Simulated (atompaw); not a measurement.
PBE PAW (atompaw) dataset for niobium (Nb), scalar-relativistic all-electron reference.

atompaw 4.2.0.5 input, output lines left out:

```
Nb 41
GGA-PBE scalarrelativistic loggrid 1500 logderivrange -9 5 351
5 5 4 0 0 0
5 0 0
5 1 0
4 2 2
0 0 0
c
c
c
v
v
c
c
v
v
c
v
3
2.20 1.95 1.90 2.15
n
n
y
-1.8
n
y
0.3
n
custom polynom2 7 10 vanderbiltortho sinc
bessel
2.15
1.90
2.20
2.20
1.50
1.50
2.20
```

All-electron outer shells of the reference configuration (PBE, scalar-relativistic, ld1.x):

```tsv
shell	level (eV)	outermost node (bohr)	outermost maximum (bohr)
3d	-227.70	–	0.33
4s	-88.94	0.53	1.02
4p	-64.63	0.54	1.12
4d	-30.60	0.55	1.40
5s	-25.56	1.36	2.58
5p	-19.88	1.53	3.00
```

Task: Does the generator finish with these settings?

Result: Yes, a potential is produced.

Task: Estimate the cutoffs (Ry, on a coarse ladder) from which the occupation-weighted sum of valence levels, in a spherical-Bessel basis at the reference potential, stays within 10 and 1 mRy of its value at 400 Ry.

Result: 25 Ry and 160 Ry.

Task: Does the potential have ghost states?

Result: No extra level below or beside the all-electron valence levels (s, p, d, f tested).

Task: Is the overlap operator S = 1 + Σ q|β⟩⟨β| positive definite (Bessel basis up to 400 Ry)?

Result: Yes: its lowest eigenvalue is 0.33 (s channel).

Task: Which valence shell sets the plane-wave cutoff?

Result: 4d: its level needs 70 Ry to come within 1 mRy, against 21 Ry for 4p.

The atompaw run behind this took 1.4 s on one thread (processor not recorded).
